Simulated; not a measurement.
Reaction (ligand exchange at the Si–O bond): `CC(C)[Si]O` + NH₃ → `CC(C)[Si]N` + H₂O

Isolated molecules relaxed with PBE0-D4/def2-TZVP; ΔE leaves out vibrations. CCSD(T)/CBS is the MP2 limit (def2-TZVPP, def2-QZVPP) plus CCSD(T) − MP2 in def2-TZVPP, frozen cores. This one scheme is used for every species. Functionals use def2-TZVPP. Each species was taken in one conformer, which may not be the lowest.

`CC(C)[Si]O`:

Cartesian coordinates in Å:
```
C 0.049 -0.557 1.068
C -0.366 -0.227 -0.356
C -1.028 1.150 -0.454
Si 0.993 -0.330 -1.718
O 2.338 -0.778 -0.867
H 0.463 -1.567 1.157
H 0.799 0.151 1.440
H -0.797 -0.502 1.761
H -1.108 -0.971 -0.690
H -1.325 1.392 -1.479
H -0.350 1.941 -0.118
H -1.925 1.207 0.171
H 2.257 -0.910 0.084
```

NH₃:

```xyz
4

N    -0.130    0.178   -0.176
H    -0.790   -0.337    0.394
H     0.426   -0.504   -0.676
H     0.494    0.663    0.457
```

`CC(C)[Si]N`:

Z-matrix (Å, degrees):
```
C
C 1 1.520
H 1 1.096 2 111.3
H 1 1.096 2 111.4 3 118.8
H 1 1.094 2 112.2 3 -121.1
C 2 1.531 1 111.4 3 -62.5
Si 2 1.926 1 118.5 3 63.4
H 2 1.102 1 108.5 3 -179.9
H 6 1.095 2 111.1 1 61.3
H 6 1.095 2 111.3 1 -58.1
H 6 1.094 2 112.1 1 -178.7
N 7 1.707 2 100.8 1 -2.5
H 12 1.010 7 126.5 2 0.4
H 12 1.008 7 121.4 2 -179.5
```

H₂O:

Z-matrix (Å, degrees):
```
O
H 1 0.960
H 1 0.960 2 105.1
```

| level | ΔE (kJ/mol) |
| --- | --- |
| r2SCANh-D4 | 19.6 |
| CCSD/def2-TZVPP | 20.9 |

Q: What does CCSD(T)/CBS give? (Estimate.)

A: the program gave: +17.6 kJ/mol. The listed levels differ from it by 2.0, 3.3 kJ/mol.

Largest T1 diagnostic among the species: 0.013.

Leaving LDA and LC-ωPBE aside and taking each functional with its dispersion term where it has one, the values, not all of them listed here, spread over 9.0 kJ/mol, from revPBE-D4 to B97M-V. LDA lies −4.0 kJ/mol from PBE without D4. The D4 term adds −3.6 kJ/mol with B3LYP and −2.0 kJ/mol with PBE0; it sums over pairs of atoms, weighted by their polarisabilities, and B3LYP, whose exchange is more repulsive, gets the larger term.

B3LYP here is the variant with VWN-RPA as its local correlation; programs differ in this.

CCSD(T)/CBS has its own doubt, a few kJ/mol and more with outer-core shells, so smaller differences from it don't rank the levels.

Wall times of runs on species here (3 to 14 atoms): revPBE-D4/def2-TZVPP single point (4 runs), 0.2 to 2.4 s each on 2 to 4 threads; LC-wPBE/def2-TZVPP single point (2 runs), 0.75 to 2.6 s each on 2 to 4 threads; r2SCANh-D4/def2-TZVPP single point (4 runs), 0.4 to 6 s each on 2 to 4 threads; CCSD(T)/def2-QZVPP single point (2 runs), 1.4 to 10 s each on 2 threads; MP2/def2-QZVPP single point (2 runs), 26 to 40 s each on 4 threads; CCSD(T)/def2-TZVPP single point (4 runs), 0.3 s to 4.3 min each on 2 to 4 threads. They ran on AMD EPYC 7R13 or Arm Neoverse V2 (where recorded). Some hosts were shared, so the times are rough. The program was a development build.
